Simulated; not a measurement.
Input (CAM-B3LYP/def2-TZVPD):

Input:
```yaml
crystal:
  periodic: [false, false, false]
  atoms:
    - {symbol: Al, position_ang: [0.00000000, 0.00000000, 0.00000000]}
    - {symbol: F, position_ang: [-0.00000000, -0.00000000, -1.59181975]}
    - {symbol: F, position_ang: [0.00000000, 0.00000000, 1.59181975]}
basis:
  gaussian:
    orbitals: def2-TZVPD
hamiltonian:
  xc: {name: CAM-B3LYP}
total_charge: 2
magnetization: {spin_polarized: true, initial_magnetization: 1}
```

Output:

```
WARN dft: RAYON_NUM_THREADS=1 ignored (pool sized by the plan → 1); use --threads N
Functional definition: CAM-B3LYP
integrals: 0.04 GiB planned
667 factors; their error is unknown
integrals: 0.07 GiB planned
185 factors; integrals over basis functions are off by at most 8.8e-5 eV
mean field: 0.51 GiB planned
mean field evaluation 1: about -11985.3198 eV, gradient 8.5e1 eV
mean field evaluation 2: about -11963.2688 eV, gradient 1.2e2 eV
mean field evaluation 4: about -12003.7044 eV, gradient 1.2e0 eV
mean field evaluation 8: about -12003.7277 eV, gradient 7.2e-2 eV
mean field evaluation 16: about -12003.7277 eV, gradient 1.8e-5 eV
mean field evaluation 32: about -12003.1185 eV, gradient 5.7e0 eV
mean field -12003.72770007 eV, -441.1288565587 hartree, gradient 5.7e-7 eV, S^2 0.763234; 2 other end points of the search recorded, 0 dependent functions left out
reference -12003.72779404 eV, -441.1288600121 hartree; 15, 14 occupied and 108, 109 virtual orbitals, 667 factors
Total energy: -12003.72779404 eV, -441.1288600121 hartree
```
